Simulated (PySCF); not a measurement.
**A survey of 17O NMR shifts**

Theoretical values (PySCF 2.14): σ from GIAO-PBE0/pcSseg-1, GFN2-xTB structure. No solvent, rapidly exchanging positions averaged, single conformer, no relativistic terms.

Shieldings were converted by a linear fit to measured shifts: 17O (scatter 10.7 ppm rms, 12.2 ppm with the 3 outliers that the fit left out vs liquid water, solution or neat liquid). A few per cent of atoms miss by over 2 rms, more outside the fitted compound classes.

Give the 17O shifts of `c1coc([SiH]2[SiH2]C[SiH2]2)c1`, `C=N/C(=C/Cl)OC`, `CC[C@H](C[SiH3])OC(=O)OC`, `O[Si](O)(C#C[SiH3])O[SiH3]`, `C=C(Cl)O/C=C\C(=O)O`, `CC[C@@H]1CCS(=O)(=O)[C@@H]1F`.

Results:


```json
{"compound": "c1coc([SiH]2[SiH2]C[SiH2]2)c1", "environment": "aromatic ring oxygen", "δ (ppm)": "253.1"}
{"compound": "C=N/C(=C/Cl)OC", "environment": "ether oxygen", "δ (ppm)": "49.7"}
{"compound": "[CH3:1][CH2:2][C@H:3]([CH2:4][SiH3:5])[O:6][C:7](=[O:8])[O:9][CH3:10]", "environment": "O8: ester carbonyl oxygen", "δ (ppm)": "241.5"}
{"compound": "[CH3:1][CH2:2][C@H:3]([CH2:4][SiH3:5])[O:6][C:7](=[O:8])[O:9][CH3:10]", "environment": "O6: ester alkoxy oxygen", "δ (ppm)": "133.5"}
{"compound": "[CH3:1][CH2:2][C@H:3]([CH2:4][SiH3:5])[O:6][C:7](=[O:8])[O:9][CH3:10]", "environment": "O9: ester alkoxy oxygen", "δ (ppm)": "94.0"}
{"compound": "[OH:1][Si:2]([OH:3])([C:4]#[C:5][SiH3:6])[O:7][SiH3:8]", "environment": "O1/3: oxygen bonded to Si, H (×2)", "δ (ppm)": "11.5"}
{"compound": "[OH:1][Si:2]([OH:3])([C:4]#[C:5][SiH3:6])[O:7][SiH3:8]", "environment": "O7: oxygen bonded to 2 Si", "δ (ppm)": "9.8"}
{"compound": "[CH2:1]=[C:2]([Cl:3])[O:4]/[CH:5]=[CH:6]\\[C:7](=[O:8])[OH:9]", "environment": "O8: carbonyl oxygen", "δ (ppm)": "351.5"}
{"compound": "[CH2:1]=[C:2]([Cl:3])[O:4]/[CH:5]=[CH:6]\\[C:7](=[O:8])[OH:9]", "environment": "O4: ether oxygen", "δ (ppm)": "162.9"}
{"compound": "[CH2:1]=[C:2]([Cl:3])[O:4]/[CH:5]=[CH:6]\\[C:7](=[O:8])[OH:9]", "environment": "O9: acid hydroxyl oxygen", "δ (ppm)": "156.2"}
{"compound": "[CH3:1][CH2:2][C@@H:3]1[CH2:4][CH2:5][S:6](=[O:7])(=[O:8])[C@@H:9]1[F:10]", "environment": "O7: S=O oxygen", "δ (ppm)": "170.8"}
{"compound": "[CH3:1][CH2:2][C@@H:3]1[CH2:4][CH2:5][S:6](=[O:7])(=[O:8])[C@@H:9]1[F:10]", "environment": "O8: S=O oxygen", "δ (ppm)": "163.5"}
```

In solution the two oxygens of a carboxylic acid give one averaged line by proton exchange, and hydrogen bonding shields acid and N–H amide carbonyl oxygens by tens of ppm; neither is in these numbers.

Time and hardware: 6 timed runs behind this (PBE0/pcSseg-1 NMR shielding; inputs of 13 to 24 atoms) took 44 to 99 s of wall time each (median 77 s), on one thread of various AMD EPYC, Arm Neoverse and Intel Xeon processors. The hosts were shared with other jobs, which can slow a run.
